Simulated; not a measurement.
Minus the highest occupied eigenvalue as an estimate of the ionisation energy, Ce20+ to Ce39+. The LB94 potential has the -1/r tail that LDA and GGA lack but no energy functional. Method: scalar-relativistic Kohn-Sham, LB94 model potential, spin-polarised, spherical densities, finite nucleus; open shells are filled with parallel spins first (spin-orbit coupling, left out, can overturn this in heavy ions); Fermi nuclear charge, rms radius 4.8771 fm; computed with a radial shooting solver on a logarithmic mesh with Libxc functionals.

species      configuration     HOMO  -e(HOMO) (eV)  <r> (bohr)  IE, NIST (eV)       kind
Ce20+             [Kr] 4d2    4d up         577.39       0.641            579     theory
Ce21+             [Kr] 4d1    4d up         613.01       0.633            613     theory
Ce22+                 [Kr]       4p         757.53       0.609            749     theory
Ce23+    [Ar] 3d10 4s2 4p5  4p down         795.15       0.602            785     theory
Ce24+    [Ar] 3d10 4s2 4p4  4p down         833.35       0.596            824     theory
Ce25+    [Ar] 3d10 4s2 4p3    4p up         875.33       0.593            862     theory
Ce26+    [Ar] 3d10 4s2 4p2    4p up         914.42       0.587            924     theory
Ce27+    [Ar] 3d10 4s2 4p1    4p up         954.07       0.581            965     theory
Ce28+        [Ar] 3d10 4s2       4s         1074.0       0.562           1060     theory
Ce29+        [Ar] 3d10 4s1    4s up         1116.6       0.557         1103.5  semi-emp.
Ce30+            [Ar] 3d10       3d         1904.4       0.246           1908     theory
Ce31+             [Ar] 3d9  3d down         1993.8       0.243           1994     theory
Ce32+             [Ar] 3d8  3d down         2084.6       0.240           2087     theory
Ce33+             [Ar] 3d7  3d down         2176.6       0.238           2185     theory
Ce34+             [Ar] 3d6  3d down         2269.7       0.235           2280     theory
Ce35+             [Ar] 3d5    3d up         2384.3       0.232           2378     theory
Ce36+             [Ar] 3d4    3d up         2481.8       0.230           2500     theory
Ce37+             [Ar] 3d3    3d up         2580.6       0.228           2600     theory
Ce38+             [Ar] 3d2    3d up         2680.6       0.225           2706     theory
Ce39+             [Ar] 3d1    3d up         2781.7       0.223           2806     theory

Reference values: NIST Atomic Spectra Database (exp. = measured, semi-emp. = semi-empirical, theory = theoretical value adopted there). Open shells are spherical and high-spin; term and fine-structure splittings are not resolved. Spin-orbit splitting is averaged out at the scalar-relativistic level.

Time and hardware: 20 timed runs behind this took 0.1 to 0.15 s of wall time each (median 0.11 s), on one thread (processor not recorded).
